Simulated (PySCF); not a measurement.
# AtSe: energy against distance

Set-up: At def2-TZVPP with ECP60, Se def2-TZVPP; scalar-relativistic core potentials (PySCF 2.14). Energies in eV from At + Se in their ground configurations at the same level. State: ²Π (doublet), unpaired electrons π ↑.

All columns are PBE0. A positive dipole means At(−)Se(+).

```csv
R (Å),E (eV),μ (D),Mulliken charge on At (basis-dependent),HOMO (eV),LUMO (eV),Mayer bond order,⟨S²⟩
2.188,-0.897,-1.55,0.23,-5.77,-3.84,1.61,0.75
2.290,-1.633,-1.47,0.20,-5.96,-3.99,1.55,0.75
2.391,-2.019,-1.35,0.16,-6.13,-4.13,1.48,0.75
2.468,-2.147,-1.23,0.14,-6.25,-4.22,1.44,0.75
2.544,-2.176,-1.10,0.12,-6.37,-4.30,1.39,0.75
2.620,-2.132,-0.96,0.10,-6.48,-4.37,1.35,0.75
2.722,-1.995,-0.77,0.07,-6.61,-4.46,1.29,0.76
2.849,-1.747,-0.55,0.05,-6.76,-4.54,1.22,0.76
3.002,-1.394,-0.30,0.03,-6.90,-4.60,1.14,0.77
3.205,-0.925,-0.04,0.01,-7.04,-4.92,0.94,0.90
```

A fit through these points gives, at Re = 2.532 Å, μ = -1.12 D and dμ/dR = 1.76 D/Å; the reduced mass is 57.89 u.

How strong is the fundamental in the double-harmonic approximation, I = 42.26·(dμ/dR)²/μred km/mol?

I = 42.26·(1.76)²/57.89 = 2.26 km/mol at PBE0.

⟨S²⟩ of the unrestricted solution departs from its pure value on part of the curve, where spin states mix. These are scalar-relativistic numbers at best; spin–orbit coupling would shift them, the dissociation energy most. The state was picked by a PBE0 search and need not be the measured ground state.
